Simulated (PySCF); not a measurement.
## Calculated NMR data

In vacuum, non-relativistic Hamiltonian, averaged over atoms made equivalent by symmetry, fast rotation or ring inversion, one conformer. GFN2-xTB geometry; shieldings: GIAO PBE0/pcSseg-1; PySCF 2.14.0 with density-fitted response routines.

Chemical shifts δ = σref − σ; 1H, 13C vs TMS, all at this level. Where no couplings were computed, multiplicities follow the n + 1 count of equivalent neighbours, and m marks all less simple cases (inequivalent or close neighbours, rings, F or P nearby). Shifts are as computed. Against solution values, carbons near 30 ppm lie about +3 ppm off and those near 130 ppm about +5 ppm. Of 1211 compounds with measured shifts, 218 miss one by over three times the rms of a fit or turn the order of signals round; such compounds aren't used in these exercises. OH and NH positions are gas-phase values without hydrogen bonding to other molecules.

Compound 1 (C₈H₁₁N). 1H NMR (600 MHz, computed): δ 7.52 (m, 2H), 6.97 (t, 1H), 6.69 (d, 2H), 3.05 (s, 6H). 13C{1H} NMR (computed): δ 153.0, 134.8, 121.1, 114.9, 42.6. Structure: `InChI=1S/C8H11N/c1-9(2)8-6-4-3-5-7-8/h3-7H,1-2H3`.

Compound 2 (C₈H₁₁N). 1H NMR (600 MHz, computed): δ 7.32 (m, 1H), 7.30 (d, 1H), 6.91 (m, 1H), 6.73 (d, 1H), 3.42 (br s, 2H), 2.57 (q, 2H), 1.10 (t, 3H). 13C{1H} NMR (computed): δ 149.0, 135.6, 133.0, 131.0, 122.9, 118.3, 29.5, 17.7. Structure: SMILES NC1=CC=CC=C1CC.

Compound 3 (C₇H₁₅NSi). 1H NMR (600 MHz, computed): δ 4.65 (s, 3H), 2.78 (m, 1H), 1.76 (m, 2H), 1.73 (m, 2H), 1.72 (m, 2H), 1.26 (m, 2H), 1.12 (m, 2H), -0.22 (br s, 1H). 13C{1H} NMR (computed): δ 66.6, 43.2, 30.9, 28.8. Structure: `InChI=1S/C7H15NSi/c9-8-7-5-1-2-6(7)4-3-5/h5-8H,1-4H2,9H3/t5-,6+,7-`.

Cost: 3 timed runs behind this (PBE0/pcSseg-1 NMR shielding; inputs of 20 to 24 atoms) took 42 s to 3.7 min of wall time each, on one thread of Intel Xeon at 2.5 GHz (where recorded). Some hosts were shared with other jobs.
